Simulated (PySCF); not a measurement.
Stepwise substitution at one centre (In N(CH3)2-SH). Isolated molecules, 0 K electronic values unless said otherwise. One relaxed conformer stands for each flexible species; it need not be the lowest. Strings in code marks are SMILES.

The S1–T1 gap (TDA) from two functionals at the same geometries (PBE0-D3(BJ)/def2-SVP), both in PySCF: PBE-D3(BJ)/def2-TZVP and ωB97X-D3(BJ)/def2-TZVP. Excitations are Tamm–Dancoff values on a coarser integration grid. The basis has no diffuse functions, so Rydberg states are missing or too high.

```csv
species,ωB97X-D3(BJ)/def2-TZVP (eV)
0 of 3 N(CH3)2 replaced by SH (`C[N]([In]([N](C)C)[N](C)C)C`),0.41
1 of 3 N(CH3)2 replaced by SH (`C[N](C)[In]([SH])[N](C)C`),0.39
2 of 3 N(CH3)2 replaced by SH,0.39
3 of 3 N(CH3)2 replaced by SH (`[SH][In]([SH])[SH]`),0.34
```

**Question.** What does PBE-D3(BJ)/def2-TZVP give for each?

**Answer.** 
- 0 of 3 N(CH3)2 replaced by SH (`C[N]([In]([N](C)C)[N](C)C)C`): 0.32
- 1 of 3 N(CH3)2 replaced by SH (`C[N](C)[In]([SH])[N](C)C`): 0.30
- 2 of 3 N(CH3)2 replaced by SH: 0.29
- 3 of 3 N(CH3)2 replaced by SH (`[SH][In]([SH])[SH]`): 0.27
Over these rows, drawn at random from the members with no instability flagged (it was tested for open shells, ions and some series alone), PBE minus ωB97X-D3(BJ): mean -0.08 eV, from -0.09 eV to -0.07 eV.
